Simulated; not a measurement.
The gradient vanishes at this geometry of C2H4Ge2 (point group C2h).

```xyz
8

C      0.9991     0.9715     0.1587
C     -0.9992    -0.9714    -0.1580
Ge    -0.8192     0.8987    -0.3445
Ge     0.8191    -0.8987     0.3448
H      1.8257     1.6066    -0.1495
H     -1.8258    -1.6067     0.1497
H     -1.8264     2.0039    -0.7692
H      1.8268    -2.0041     0.7680
```
Charge 0, spin multiplicity 1.

Question: Minimum or saddle, according to PBE/def2-TZVP, restricted as run?

Answer: Minimum. Modes (cm⁻¹): 58, 311, 317, 322, 418, 508 (the lowest ones). Another start of this set ends 57.8 kcal/mol lower at this level ([CH3][Ge]1=[Ge]=[CH]1; Cs).
